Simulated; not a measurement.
System: H3O (charge 0, doublet). SMILES: O.[H]
Geometry: optimised at B3LYP-D3(BJ)/def2-TZVP.

Property: enthalpy of formation at 298 K, in kcal/mol. Terms: no dispersion term unless named; non-relativistic; spin-orbit terms left out; 6-311+G** with 5d; frozen cores in correlated levels; six Cartesian d functions in 6-31G* and its kin unless marked 5d; open shells spin-unrestricted. CBS marks a two-point X^-3 extrapolation of the correlation energy; Hartree-Fock from the larger set. First-principles rows: single points at B3LYP-D3(BJ) geometries, with unscaled harmonic terms from B3LYP/6-31G* at its own minima, enthalpies of formation by atomisation with measured atoms.

Coupled cluster is a level with limits of its own, used here on species with T1 under 0.025 (0.045 for open shells) and stable references: CCSD(T)/CBS(aug-cc-pVTZ,aug-cc-pVQZ).

Value to compare with, CCSD(T)/CBS(aug-cc-pVTZ,aug-cc-pVQZ): -5.9 kcal/mol.

| level | program | enthalpy of formation at 298 K (kcal/mol) | difference |
|---|---|---|---|
| PBE/3-21G | unnamed code | 23.0 | 28.9 |
| PBE/6-31G* | unnamed code | 5.0 | 10.9 |
| PBE/6-311+G** | unnamed code | -4.9 | 1.0 |
| B3LYP/6-31G | unnamed code | 21.8 | 27.7 |
| B3LYP/6-31G* | unnamed code | 8.7 | 14.6 |
| B3LYP/6-31+G* | unnamed code | 4.4 | 10.3 |
| PBE0/6-31G* | unnamed code | 12.2 | 18.1 |
| MP2/STO-3G | unnamed code | 63.1 | 69.0 |
| MP2/3-21G | unnamed code | 57.3 | 63.2 |
| MP2/6-31G* | unnamed code | 26.6 | 32.5 |
| r2SCAN-D4/def2-TZVPD | unnamed code + dftd4 | -1.6 | 4.3 |

Among the 10 habitual levels, MP2/STO-3G lies farthest from CCSD(T)/CBS(aug-cc-pVTZ,aug-cc-pVQZ) (69.0 kcal/mol) and PBE/6-311+G** nearest (1.0); 10 of 10 lie above it, and their mean absolute difference is 27.6 kcal/mol, the median 22.9. One case shows no general order.

The levels are drawn from those run, B3LYP/6-31G* more often than the rest, none by its result; left out are runs that failed, that the program found above a lower state of the same kind, or whose <S^2> lies over 0.5 above the pure value.
